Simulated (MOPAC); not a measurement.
MOPAC input (PM3):

```
PM3 FORCE THERMO(298,298) PRECISE LET CHARGE=-1 GEO-OK AUX(PRECISION=9) THREADS=1
F3

F     0.00000000 1   -0.00000000 1   -1.55307774 1
F    -0.00000000 1    0.00000000 1   -0.00000000 1
F     0.00000000 1    0.00000000 1    1.55307774 1
```

From the output:

```
     F    3   1.726061   1.004200   2.564728

          HEAT OF FORMATION =     -81.827004 KCALS/MOLE

          ZERO POINT ENERGY       2.478 KCAL/MOL

           NORMAL COORDINATE ANALYSIS (Total motion = 1 Angstrom)

   Root No.       1         2         3         4

                 1 Piu     1 Piu     1 Siu     1 Sig

                 320.3     320.3     476.1     616.6

           1    0.0000   -0.0000   -0.2500   -0.5000
           2   -0.2500   -0.0040    0.0000   -0.0000
           3    0.0040   -0.2500   -0.0000    0.0000
           4   -0.0000    0.0000    0.5000   -0.0000
           5    0.4999    0.0080   -0.0000    0.0000
           6   -0.0080    0.4999   -0.0000   -0.0000
           7    0.0000   -0.0000   -0.2500    0.5000
           8   -0.2500   -0.0040    0.0000   -0.0000
           9    0.0040   -0.2500    0.0000   -0.0000

           MASS-WEIGHTED COORDINATE ANALYSIS (NORMAL COORDINATES)

   Root No.       1         2         3         4

                 1 Piu     1 Piu     1 Siu     1 Sig

                 320.3     320.3     476.1     616.6

           1    0.0000   -0.0000   -0.4082   -0.7071
           2   -0.4082   -0.0066    0.0000   -0.0000
           3    0.0066   -0.4082   -0.0000    0.0000
           4   -0.0000    0.0000    0.8165   -0.0000
           5    0.8164    0.0131   -0.0000    0.0000
           6   -0.0131    0.8164   -0.0000   -0.0000
           7    0.0000   -0.0000   -0.4082    0.7071
           8   -0.4082   -0.0066    0.0000   -0.0000
           9    0.0066   -0.4082    0.0000   -0.0000

          DESCRIPTION OF VIBRATIONS

 VIBRATION          2    1Piu        ATOM PAIR     ENERGY CONTRIBUTION    RADIAL
 FREQUENCY           320.25         F 1 -- F 2         +50.0% ( 83.3%)      0.0%
 TRANSITION DIPOLE   1.1061         F 2 -- F 3         +50.0% ( 83.3%)      0.0%
 TRAVEL (Ang.)       0.1489
 REDUCED MASS        9.4992
 EFFECTIVE MASS     18.9984
 FORCE CONSTANT      0.5740

 VIBRATION          3    1Siu        ATOM PAIR     ENERGY CONTRIBUTION    RADIAL
 FREQUENCY           476.13         F 1 -- F 2         +50.0% ( 91.3%)    100.0%
 TRANSITION DIPOLE  12.7929         F 2 -- F 3         +50.0% ( 91.3%)    100.0%
 TRAVEL (Ang.)       0.1221
 REDUCED MASS        9.4992
 EFFECTIVE MASS     18.9984
 FORCE CONSTANT      1.2688

 VIBRATION          4    1Sig        ATOM PAIR     ENERGY CONTRIBUTION    RADIAL
 FREQUENCY           616.57         F 2 -- F 3         +50.0% ( 54.7%)    100.0%
 TRANSITION DIPOLE   0.0000         F 1 -- F 2         +50.0% ( 54.7%)    100.0%
 TRAVEL (Ang.)       0.1073
 REDUCED MASS        9.4992
 EFFECTIVE MASS     18.9984
 FORCE CONSTANT      2.1277

      SYMMETRY NUMBER FOR POINT-GROUP D*h =  2

          SYSTEM IS A GROUND STATE

 F3

          MOLECULE IS LINEAR

          THERE ARE  4 GENUINE VIBRATIONS IN THIS SYSTEM
          THIS THERMODYNAMICS CALCULATION IS LIMITED TO
          MOLECULES WHICH HAVE NO INTERNAL ROTATIONS

                    CALCULATED THERMODYNAMIC PROPERTIES
                                          *
   TEMP. (K)   PARTITION FUNCTION   H.O.F.    ENTHALPY  HEAT CAPACITY ENTROPY
                                   KCAL/MOL   CAL/MOLE    CAL/K/MOL  CAL/K/MOL

 298.00  VIB.     0.1891D+01                   742.3293     5.5676     3.7574
         ROT.     0.5630D+03                   592.1869     1.9872    14.5728
         INT.     0.1065D+04                  1334.5162     7.5548    18.3302
         TRA.     0.4160D+27                  1480.4672     4.9680    38.0399
         TOT.                      -81.827    2814.9834    12.5228    56.3702

   *: NOTE: HEATS OF FORMATION ARE RELATIVE TO THE
            ELEMENTS IN THEIR STANDARD STATE AT 298K
              (=  Standard Enthalpy of Formation).

            Hvib:  Zero-point energy is not included.
                   frequencies of less than zero cm-1 are not included.
            Hrot = (3/2)RT
            Htra = (3/2)RT + pV = (5/2)RT

            Heat capacity is Cp, not Cv

          For more information, see: HTTP://OpenMOPAC.net/Manual/thermochemistry.html

           FORCE CONSTANT IN CARTESIAN COORDINATES (Millidynes/A)

    ATOM   CHEMICAL       X               Y               Z
   NUMBER   SYMBOL  FORCE CONSTANT  FORCE CONSTANT  FORCE CONSTANT

      1       F        2.550623        0.191490        0.191490
      2       F        1.691741        0.765349        0.765349
      3       F        2.550623        0.191490        0.191490

 **********************
 *                    *
 * JOB ENDED NORMALLY *
 *                    *
 **********************

 == MOPAC DONE ==
```

The dipole moment of an ion depends on the origin.
